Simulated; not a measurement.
Results of a calculation; reference values are marked as such.
Rn, 86 electrons, occupied as [Rn]. Code: a radial shooting solver on a logarithmic mesh with Libxc functionals. Model: non-relativistic Kohn-Sham, PBE, spin-polarised, spherical densities, point nucleus; relativity is left out, which matters for an element this heavy.

Normalised radial functions P(r) = r R(r), r in bohr:

r              5d       6p
0.00145    0.0000   0.0010
0.001688   0.0000   0.0013
0.001965   0.0001   0.0018
0.002288   0.0001   0.0023
0.002663   0.0001   0.0031
0.0031     0.0002   0.0042
0.003609   0.0003   0.0055
0.004202   0.0005   0.0073
0.004892   0.0008   0.0096
0.005695   0.0012   0.0125
0.006577   0.0017   0.0161
0.007656   0.0027   0.0208
0.008913   0.0041   0.0266
0.01038    0.0062   0.0338
0.01208    0.0092   0.0424
0.01406    0.0138   0.0525
0.01637    0.0204   0.0640
0.01906    0.0298   0.0764
0.02219    0.0431   0.0891
0.02583    0.0614   0.1009
0.03007    0.0860   0.1100
0.03501    0.1182   0.1142
0.04075    0.1587   0.1108
0.04744    0.2074   0.0970
0.05523    0.2625   0.0707
0.0643     0.3195   0.0313
0.07485    0.3708  -0.0189
0.08714    0.4052  -0.0740
0.1014     0.4084  -0.1240
0.1181     0.3658  -0.1558
0.1375     0.2663  -0.1561
0.1601     0.1084  -0.1162
0.1863    -0.0945  -0.0374
0.2169    -0.3110   0.0652
0.2525    -0.4944   0.1637
0.294     -0.5926   0.2236
0.3422    -0.5632   0.2163
0.3984    -0.3900   0.1319
0.4638    -0.0922  -0.0130
0.54       0.2772  -0.1771
0.6286     0.6444  -0.3069
0.7318     0.9357  -0.3540
0.8452     1.0922  -0.2984
0.9839     1.1124  -0.1395
1.145      1.0031   0.0870
1.333      0.8112   0.3290
1.552      0.5918   0.5360
1.807      0.3903   0.6727
2.104      0.2316   0.7233
2.449      0.1226   0.6917
2.851      0.0572   0.5983
3.319      0.0232   0.4717
3.864      0.0080   0.3402
4.499      0.0023   0.2247
5.237      0.0005   0.1354
6.097      0.0001   0.0734
7.098      0.0000   0.0352
8.263      0.0000   0.0147

5d: eigenvalue -51.913 eV, 2 radial nodes at r = 0.174, 0.483 bohr, <r> = 1.06 bohr, 90 % of the charge inside 1.56 bohr. 6p: eigenvalue -7.830 eV, 4 radial nodes at r = 0.0709, 0.197, 0.458, 1.08 bohr, <r> = 2.53 bohr, 90 % of the charge inside 3.75 bohr.

The calculation behind this took 0.43 s (wall time) on one thread (processor not recorded).
